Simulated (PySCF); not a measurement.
Choosing a molecule for a target property.

Each SMILES stands for a single optimised conformer of the isolated species, non-relativistic unless stated. Electronic properties by PySCF.

The conformers computed, where there is a choice (atom-mapped SMILES and torsion angles):
- `[CH2:1]=[CH:2][C@@:3]1([N:4]([CH3:5])[CH3:6])[SiH2:7][C@@H:8]1[CH3:9]`: C1–C2–C3–N4 169°, C2–C3–N4–C5 -59°
- `[CH3:1][O:2][SiH:3]([O:4][CH3:5])[c:6]1[cH:7][cH:8][cH:9][s:10]1`: C1–O2–Si3–O4 47°, O2–Si3–O4–C5 177°, O2–Si3–C6–C7 -5°
- `[CH3:1][C:2]#[C:3][SiH2:4][O:5][CH2:6]/[CH:7]=[CH:8]/[CH2:9][CH3:10]`: C3–Si4–O5–C6 -57°, Si4–O5–C6–C7 179°, O5–C6–C7–C8 125°, C7–C8–C9–C10 118°
- `[CH3:1][CH2:2][CH2:3][c:4]1[cH:5][cH:6][cH:7][n:8][cH:9]1`: C1–C2–C3–C4 180°, C2–C3–C4–C5 89°
- `[CH2:1]=[C:2]1[CH2:3][C@@H:4]([CH2:5][CH3:6])[C@H:7]1[NH:8][SiH3:9]`: C3–C4–C5–C6 -78°, C4–C7–N8–Si9 -92°
- `[CH:1]#[C:2][Si@:3]1([CH3:4])[CH2:5][C@H:6]([O:7][CH2:8][CH3:9])[CH2:10]1`: C5–C6–O7–C8 175°, C6–O7–C8–C9 -174°
- `[CH3:1][S:2][c:3]1[cH:4][cH:5][c:6]2[cH:7][n:8][n:9][n:10]2[cH:11]1`: C1–S2–C3–C4 -86°

The conformers of `[SiH3]CP1(=S)CCOCC1` aren't listed.

**Question.** Wanted: dipole moment above 1.9 D (PBE0/pcSseg-1) and smallest rotational constant above 0.5 GHz (GFN2-xTB), at GFN2-xTB geometries. Which candidate meets both?
A. `CCCc1cccnc1`
B. `C=C1C[C@@H](CC)[C@H]1N[SiH3]`
C. `CC#C[SiH2]OC/C=C/CC`
D. `C=C[C@@]1(N(C)C)[SiH2][C@@H]1C`
E. `CO[SiH](OC)c1cccs1`
F. `C#C[Si@]1(C)C[C@H](OCC)C1`

**Answer.** A. Computed values:
```
                       species  dipole moment  smallest rotational constant
C=C[C@@]1(N(C)C)[SiH2][C@@H]1C         0.43 D                     1.072 GHz
  C=C1C[C@@H](CC)[C@H]1N[SiH3]         1.01 D                     0.679 GHz
     C#C[Si@]1(C)C[C@H](OCC)C1         1.32 D                     0.480 GHz
            CO[SiH](OC)c1cccs1         1.78 D                     0.534 GHz
           CC#C[SiH2]OC/C=C/CC         2.05 D                     0.295 GHz
                   CCCc1cccnc1         2.51 D                     0.791 GHz
```

**Question.** Wanted: HOMO–LUMO gap between 5.4 eV and 6.7 eV (PBE0/pcSseg-1) and HOMO energy above -6.9 eV (PBE0/pcSseg-1), at GFN2-xTB geometries. Which candidate meets both?
A. `CSc1ccc2cnnn2c1`
B. `[SiH3]CP1(=S)CCOCC1`
C. `C=C[C@@]1(N(C)C)[SiH2][C@@H]1C`
D. `CO[SiH](OC)C1=CC=CS1`

**Answer.** C. Computed values:
| species | HOMO–LUMO gap | HOMO energy |
| --- | --- | --- |
| CSc1ccc2cnnn2c1 | 5.07 eV | -6.74 eV |
| C=C[C@@]1(N(C)C)[SiH2][C@@H]1C | 5.70 eV | -5.93 eV |
| CO[SiH](OC)C1=CC=CS1 | 6.28 eV | -7.04 eV |
| [SiH3]CP1(=S)CCOCC1 | 7.07 eV | -6.53 eV |

Run times: 8 timed runs behind this (PBE0/pcSseg-1 NMR shielding; inputs of 18 to 24 atoms) needed 51 s to 4.4 min of wall time each (median 66 s), on one thread of various Arm Neoverse and Intel Xeon processors (where recorded). Some hosts were shared with other jobs.
